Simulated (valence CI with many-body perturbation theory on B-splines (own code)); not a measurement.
# Questions on Pa50+

Method: relativistic CI+MBPT: five valence electrons over a frozen Dirac-Fock core [Kr], a basis of 7 s, 7 p, 8 d, 6 f, 4 g, 1 h functions for each j, with the one-electron correlation potential Σ1, the two-electron term Σ2, the three-electron term Σ3, Breit, model QED; selected CI, second order for the rest, scaled by the run's own slope (own B-spline code, finite nucleus).

The last digits are not significant, and no measured levels were compared; by estimate large intervals hold to a few tenths of a per cent, small ones and those within an open d or f shell to about a per cent. Excitations out of the core, of the other parity, are not computed and may begin above about 181 eV (a cautious bound); beyond it only levels of the ground parity were kept, without lifetimes.

Levels are named by their leading jj configuration (3d3/2^4 stands for four electrons in 3d with j = 3/2), which in mixed levels can hold well under half, so a name can repeat and another be missing.

Rates and lifetimes use the calculated energies. Strong lines usually hold to 10 to 20 %, long lifetimes can be off by a factor of two.

Problem. What is the ground level?

Solution. (4d3/2^4 4d5/2) J=5/2, composition 27 % 4d5 2D + 23 % 4d5 4P + 19 % 4d5 2F, g = 1.247.

Problem. What is the ionisation energy?

Solution. 2838.5 eV; NIST lists 2837 ± 4 eV (theoretical).

Problem. How well does LS coupling describe the low levels?

Solution. Among the lowest 20 levels the leading LS term, summed over configurations, holds 49 % on average. For single configurations the figures are 49 % in LS and 98 % in jj coupling. Terms mix most in the J = 5/2 level at 0 cm⁻¹, where the leading one holds 27 %.

Timing: the calculation behind this took 6.3 min of wall time on one thread of Intel Xeon at 2.3 GHz. The host was shared with other jobs.
